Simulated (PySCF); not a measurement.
Isomers C7H4FNO:

A. `C1(C#N)=C[C@@H]2O[C@H]1C=C2F`
B. SMILES Fc1cc2ccncc2o1
C. `c1c(N=C=O)ccc(F)c1`
D. `c1(F)cccc(N=C=O)c1`

Spectrum 1. ¹³C{¹H} NMR (computed): δ 169.7 (C), 133.7 (C), 133.0 (CH), 127.0 (C), 122.8 (CH).

Spectrum 2. ¹³C{¹H} NMR (computed): δ 197.5 (C), 168.5 (CH), 145.1 (C), 121.8 (CH), 119.1 (C), 89.4 (CH), 85.6 (CH).

Spectrum 3. ¹³C{¹H} NMR (computed): δ 172.7 (C), 150.8 (C), 149.2 (CH), 141.1 (C), 137.7 (CH), 119.6 (CH), 85.9 (CH).

Spectrum 4. ¹³C{¹H} NMR (computed): δ 173.9 (C), 140.0 (C), 136.5 (CH), 127.9 (CH), 126.9 (C), 118.1 (CH), 117.8 (CH).

Method: GFN2-xTB geometry, PBE0/pcSseg-1 with gauge-including orbitals, in PySCF (a single conformation, one averaged value for each set of equivalent atoms, no solvent model, relativity neglected).

Shifts are taken against calculated references (same method and geometry level): TMS for ¹³C. Splittings of carbon signals by F and P are missing where no couplings were computed. Shifts are as computed. Against solution values, carbons near 30 ppm lie about +3 ppm off and those near 130 ppm about +5 ppm (rms about the fit 2.1 ppm; single classes can miss by 10 ppm). Of 1328 compounds with measured shifts, 309 miss one by over three times the rms of a fit or turn the order of signals round; such compounds aren't used in these exercises. Signals without a measured value on file couldn't be tested in this way; 1H shifts scatter by 0.2 ppm about their fit, and single ones miss by 0.5 ppm.

Question: Match each spectrum to its structure.

Answer: 1–C, 2–A, 3–B, 4–D.

- Spectrum 1 (C): 5 ¹³C signals; δC 169.7 is an aromatic carbon bearing fluorine; δC 133.0 is an aromatic CH.
- Spectrum 2 (A): 7 ¹³C signals; δC 145.1 is a fully substituted alkene carbon; δC 121.8 is an alkene CH.
- Spectrum 3 (B): 7 ¹³C signals; δC 172.7 is an aromatic carbon bearing fluorine; δC 149.2 is an aromatic CH next to a ring nitrogen.
- Spectrum 4 (D): 7 ¹³C signals; δC 173.9 is an aromatic carbon bearing fluorine; δC 140.0 is an aromatic carbon bearing nitrogen.

Run times: 4 timed runs behind this (PBE0/pcSseg-1 NMR shielding; inputs of 14 atoms) needed 31 to 46 s of wall time each, on one thread of Arm Neoverse N1 or Arm Neoverse V1 (where recorded). Some hosts were shared, so the times are rough.
